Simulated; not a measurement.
Reactions of `COCBC=N`.

Calculated with an electronic-structure code (gas phase, PBE0-D4/def2-TZVP geometries, no zero-point term in ΔE). CCSD(T)/CBS adds triple-zeta CCSD(T) − MP2 to the extrapolated MP2 energy (def2 sets, frozen cores). This one scheme is used for every species. DFT in def2-TZVPP. B3LYP here is the variant with VWN-RPA as its local correlation; programs differ in this. Each species was taken in one conformer, which may not be the lowest.

| reaction | CCSD(T)/CBS(def2) (eV) |
| --- | --- |
| `COCBC=N` + `CCF` → `N=CBCCF` + `COC` | 0.02 |
| `COCBC=N` + BH₃ → `BBC=N` + `COC` | 0.11 |
| `COCBC=N` + H–F → `COCBF` + `C=N` | ? |
| `COCBC=N` + `CF` → `N=CBCCF` + CH₃OH | -0.55 |
| `COCBC=N` + CH₄ → `CBCOC` + `C=N` | ? |
| `COCBC=N` + `CCl` → `N=CCCl` + `BCOC` | 0.27 |

Fill in the missing values. (Best estimate.)

Computed: `COCBC=N` + H–F → `COCBF` + `C=N`: -1.32 eV; `COCBC=N` + CH₄ → `CBCOC` + `C=N`: +0.03 eV.

Largest T1 diagnostic: 0.015, for `BBC=N`.

Wall times of runs on species here: PBE0-D4/def2-TZVP vibrational analysis (13 runs), 1.2 s to 5.5 min each. They ran on 2 to 4 threads of various Arm Neoverse and Intel Xeon processors (where recorded). Some shared hosts; development build.
